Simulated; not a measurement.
The americium ion Am0.7+, 94.3 electrons, occupied as [Kr] 4d10 4f14 5s1.3 5p6 5d10 5f7 6s2 6p6 7s2 (fractional occupations, a model configuration).

Method: scalar-relativistic Kohn-Sham, PBEsol, spin-unpolarised, spherical densities, point nucleus; computed with a radial shooting solver on a logarithmic mesh with Libxc functionals.

Energy parts (eV):
total: -826516.84
kinetic: 987668.51
electron-nucleus: -2105914.80
Hartree: 305133.89
exchange-correlation: -13404.44

Orbitals (lengths in bohr, moments of r in powers of bohr; r(max) is where P^2 peaks):
orbital,occ.,eigenvalue (eV),<r^2>,r(max),<r>
1s,2,-125638.1,0.0002382,0.007642,0.01299
2s,2,-23794.45,0.003545,0.04589,0.05453
2p,6,-19520.87,0.003232,0.03962,0.05132
3s,2,-6079.306,0.02272,0.1302,0.1408
3p,6,-4903.234,0.02472,0.1339,0.1459
3d,10,-3938.299,0.02063,0.1096,0.1329
4s,2,-1587.406,0.1041,0.2894,0.3038
4p,6,-1203.996,0.1227,0.3111,0.3289
4d,10,-837.3195,0.1333,0.3138,0.3405
4f,14,-454.9022,0.1297,0.2707,0.3335
5s,1.3,-365.3509,0.4351,0.5952,0.6240
5p,6,-244.1740,0.5557,0.6630,0.7038
5d,10,-121.7403,0.7598,0.7436,0.8181
5f,7,-11.0715,1.945,0.9370,1.256
6s,2,-58.8186,2.091,1.253,1.368
6p,6,-29.9525,3.278,1.507,1.706
7s,2,-8.3234,14.82,3.190,3.635

The highest occupied level is 7s at -8.323 eV. The density falls to 0.001 e/bohr^3 at r = 4.92 bohr.

Time and hardware: the run behind this took 0.18 s (wall time) on one thread (processor not recorded).
